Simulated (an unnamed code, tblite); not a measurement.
Forces on BC5 at its PBE-D4/def2-SVP geometry. The state is a doublet with charge 0.

The xTB rows come from tblite. The structure comes from a short search, and lower isomers may exist.

GFN1-xTB (tblite), largest force 1.87 eV/Å:

```xyz
6
positions Å, forces eV/Å
B     0.469    0.309   -0.885    0.493    0.317   -0.923
C    -0.973   -0.509   -0.101   -0.525   -0.367    0.996
C     1.428    0.744    0.170   -0.661   -0.326   -0.112
C     0.526    0.210    0.946   -0.519   -0.363    1.001
C    -0.788   -0.320   -1.378    0.380    0.174    0.616
C    -0.663   -0.434    1.248    0.831    0.565   -1.578
```

GFN2-xTB (tblite), largest force 2.77 eV/Å:

```
B 0.743 0.505 -1.410
C -0.670 -0.473 1.330
C -1.421 -0.729 -0.227
C -0.708 -0.490 1.304
C 0.824 0.350 1.342
C 1.231 0.838 -2.339
```

PBE-D4/def2-TZVP (unnamed code), largest force 0.60 eV/Å:

```
B -0.100 -0.068 0.192
C 0.247 0.163 -0.355
C -0.483 -0.275 0.233
C 0.157 0.121 -0.417
C 0.042 -0.022 0.601
C 0.137 0.082 -0.253
```

Wall times with 6 atoms in the input: PBE-D4/def2-TZVP single point in the unnamed code, 1.6 s on 4 threads, on Intel Xeon Platinum 8488C. The times give a sense of scale. The hosts were shared with other jobs. The unnamed code was a development build.
